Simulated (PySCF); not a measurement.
A GIAO shielding run with PySCF (density fitting, non-relativistic, gas phase) on `C#C[C@@H](C#N)CCCNC`, C$_{8}$H$_{12}$N$_{2}$:

```
$ OMP_NUM_THREADS=1 python probes_run.py task.json out

{"job": {"kind": "nmr", "xc": "PBE0", "basis": "pcSseg-1"}, "charge": 0, "multiplicity": 1}
C      3.592555     1.614397     0.744372
C      2.597577     1.071977     0.361028
C      1.406394     0.389926    -0.115950
C      1.542767     0.158164    -1.537000
N      1.649949    -0.034792    -2.658803
C      1.183006    -0.940848     0.629395
C     -0.131938    -1.614783     0.237904
C     -1.372377    -0.829080     0.663400
N     -1.525917     0.396159    -0.104085
C     -2.698479     1.157550     0.273814
H      4.454630     2.100336     1.091351
H      0.521046     1.025246     0.032398
H      1.187283    -0.735533     1.702301
H      2.015610    -1.615634     0.413121
H     -0.171036    -2.596630     0.715022
H     -0.155257    -1.769278    -0.844249
H     -1.285406    -0.546071     1.718338
H     -2.258268    -1.482802     0.568736
H     -1.573980     0.164012    -1.093563
H     -3.635717     0.587701     0.191134
H     -2.766572     2.039213    -0.360784
H     -2.586280     1.480156     1.309758
```

Hardware: 1 thread of an Arm Neoverse V2, shared host. The job also computes population analyses, field gradients.

(1) How large is the calculation?

(2) How long does it take, and how much memory does it need?

Results:

(1) 74 electrons, 230 basis functions and 1176 auxiliary functions.

(2) 49 s of wall time, with 16 SCF cycles and 5 response iterations; peak memory 1.1 GiB. Times on a shared host scatter by some tens of per cent.
